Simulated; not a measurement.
Isolated molecules relaxed with PBE0-D4/def2-TZVP; ΔE leaves out vibrations. CCSD(T)/CBS adds triple-zeta CCSD(T) − MP2 to the extrapolated MP2 energy (def2 sets, frozen cores). This one scheme is used for every species. Functionals use def2-TZVPP. B3LYP here is the variant with VWN-RPA as its local correlation; programs differ in this. One conformer a species, not always the lowest.

`O=C=N[SiH3]` + `NC(N)(F)F` → `NC(F)(F)N[SiH3]` + `N=C=O`  (ligand exchange at the Si–N bond)

Question: Is it downhill or uphill in electronic energy at CCSD(T)/CBS, and by how much? (An estimate is asked.)

Answer: The calculation gave: Uphill: ΔE = +0.43 eV.

Question: What do these levels give: r2SCAN-D4, PBE0-D4, B3LYP-D4, r2SCAN, PBE0, B3LYP, HF/def2-TZVPP, MP2/def2-TZVPP, SCS-MP2/def2-TZVPP, CCSD(T)/def2-TZVPP, HF/CBS(def2), MP2/CBS(def2)? (Estimate.)

Answer: the program gave: r2SCAN-D4 0.42, PBE0-D4 0.43, B3LYP-D4 0.44, r2SCAN 0.43, PBE0 0.47, B3LYP 0.51, HF/def2-TZVPP 0.63, MP2/def2-TZVPP 0.45, SCS-MP2/def2-TZVPP 0.47, CCSD(T)/def2-TZVPP 0.43, HF/CBS(def2) 0.63, MP2/CBS(def2) 0.45 eV.

Largest T1 diagnostic among the species: 0.018.

The D4 term adds −0.07 eV with B3LYP and −0.04 eV with PBE0; it sums over pairs of atoms, weighted by their polarisabilities, and B3LYP, whose exchange is more repulsive, gets the larger term. In def2-TZVPP, CCSD(T) changes the Hartree–Fock value by −0.20 eV (the triples alone add −0.03 eV) and MP2 changes it by −0.18 eV.

Wall times of runs on species here (4 to 12 atoms): PBE0-D4/def2-TZVPP single point (4 runs), 1.1 to 9.6 s each; r2SCAN-D4/def2-TZVPP single point (4 runs), 1.9 to 12 s each; PBE0-D4/def2-TZVP relaxation (4 runs), 9.5 to 92 s each; CCSD(T)/def2-TZVPP single point (4 runs), 3.2 s to 7.5 min each. They ran on 2 to 4 threads of AMD EPYC 9B45 or Intel Xeon at 2.5 GHz (where recorded). Some hosts were shared with other jobs. The program was a development build.
